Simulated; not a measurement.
Reactions of `C=C[SiH](O)[SiH](O)O`.

Isolated molecules relaxed with PBE0-D4/def2-TZVP; ΔE leaves out vibrations. CCSD(T)/CBS is the MP2 limit (def2-TZVPP, def2-QZVPP) plus CCSD(T) − MP2 in def2-TZVPP, frozen cores. DFT in def2-TZVPP. def2 core potentials past Kr. For Ge, I outer-core shells are correlated without core-valence functions, which leaves a few kJ/mol of doubt a bond. Scalar relativity is left out up to krypton. Each species was taken in one conformer, which may not be the lowest.

| reaction | ωB97X-V (kJ/mol) |
| --- | --- |
| `C=C[SiH](O)[SiH](O)O` + `C=C(C)C(=O)Cl` → `C=C[Si@H](O)[Si@@H](O)Cl` + `C=C(C)C(=O)O` | -52 |
| `C=C[SiH](O)[SiH](O)O` + `O[SiH2]S[Si](F)(Cl)Cl` → `C=C[SiH](O)S[SiH2]O` + `O[SiH](O)[Si](F)(Cl)Cl` | -14 |
| `C=C[SiH](O)[SiH](O)O` + `O[SiH2][O][GeH2][OH]` → `[OH][GeH2][O][SiH](O)O` + `C=C[SiH](O)[SiH2]O` | -16 |
| `C=C[SiH](O)[SiH](O)O` + `CN([SiH2]O)[SiH2]F` → `CN([SiH2]F)[SiH](O)O` + `C=C[SiH](O)[SiH2]O` | -1 |
| `C=C[SiH](O)[SiH](O)O` + `ClCI` → `O[SiH](O)CCl` + `C=C[SiH](O)I` | -171 |
| `C=C[SiH](O)[SiH](O)O` + `OC[SiH](F)F` → `O[SiH](O)C[SiH](F)F` + `C=C[SiH](O)O` | -269 |
| `C=C[SiH](O)[SiH](O)O` + `CN[SiH3]` → `CN([SiH3])[SiH](O)O` + `C=C[SiH2]O` | -90 |
| `C=C[SiH](O)[SiH](O)O` + GeH₄ → `O[SiH](O)[GeH3]` + `C=C[SiH2]O` | -12 |

Give the CCSD(T)/CBS values in the same order. (Best estimate.)

The calculation gave: -44, -16, -17, -1, -174, -280, -96, -17 kJ/mol.

Largest T1 diagnostic: 0.014, for `C=C(C)C(=O)O`.

Wall times of runs on species here (5 to 15 atoms): PBE0-D4/def2-TZVPP single point (23 runs), 0.7 to 15 s each on 2 to 4 threads, plus one NVIDIA H100 GPU for 11 of the runs; PBE0-D4/def2-TZVP vibrational analysis (10 runs), 17 s to 4 min each on 2 to 4 threads, plus one NVIDIA H100 GPU for one of the runs. They ran on various AMD EPYC, Arm Neoverse and Intel Xeon processors (where recorded). Some hosts and some GPUs were shared, and the program was a development build.
